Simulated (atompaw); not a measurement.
## How hard is this francium (Fr) PAW (atompaw) potential?

- Element: Fr
- Generator: atompaw 4.2.0.5
- Type: PAW
- Functional: LDA (PW92)
- Relativity: scalar-relativistic
- Frozen core: [Rn]
- Valence charge: 1
- Reference configuration: 6d0 7s1 7p0
- Partial waves: 7s (bound): rc 3.00 bohr; 7s channel at 4.9 Ry: rc 3.00 bohr; 7p (bound, empty): rc 3.00 bohr; 7p channel at 0.75 Ry: rc 3.00 bohr; 6d (bound, empty): rc 3.00 bohr; 6d channel at 3.9 Ry: rc 3.00 bohr
- Local potential: ultrasoft scheme with l = 3 at 0 Ry, radius 2.35 bohr
- Core correction: smooth core density matched at 2.00 bohr
- Augmentation charge: sinc compensation charge, radius 2.30 bohr; PAW radius 3.00 bohr; waves and projectors: custom rrkj vanderbiltortho

The pseudo-atom Hamiltonian at the reference potential is diagonalised in spherical Bessel functions j_l(qr) that vanish at 20 bohr, with q² up to the cutoff. All-electron valence levels (Ry): 7s -0.1715, 7p -0.0478, 6d -0.0229.

Problem. How do the lowest levels (Ry) of each channel move with the cutoff, and are there ghosts?

Solution.

```tsv
cutoff (Ry)	s #1	s #2	p #1	p #2	d #1	d #2	f #1	f #2	Σ f·Δε (mRy)
8	-2.5675	-0.1699	-0.9006	-0.0467	-0.0221	0.0644	0.0807	0.1897	1.7
10	-2.6431	-0.1712	-0.9011	-0.0470	-0.0223	0.0643	0.0806	0.1895	0.3
12	-2.6759	-0.1715	-0.9029	-0.0471	-0.0224	0.0643	0.0806	0.1892	0.0
15	-2.6908	-0.1715	-0.9053	-0.0472	-0.0224	0.0643	0.0806	0.1889	0.0
400	-2.7176	-0.1715	-0.9063	-0.0472	-0.0224	0.0643	0.0805	0.1886	0.0
```

Result: ghost states, extra bound levels that the all-electron valence spectrum of the same l lacks: s at -37.0 eV, p at -12.3 eV (a true bound ghost makes a file unfit for plane-wave use); 10 mRy is reached at 8 Ry and 1 mRy at 10 Ry.

The atompaw run behind this needed 58 s on one thread (processor not recorded).
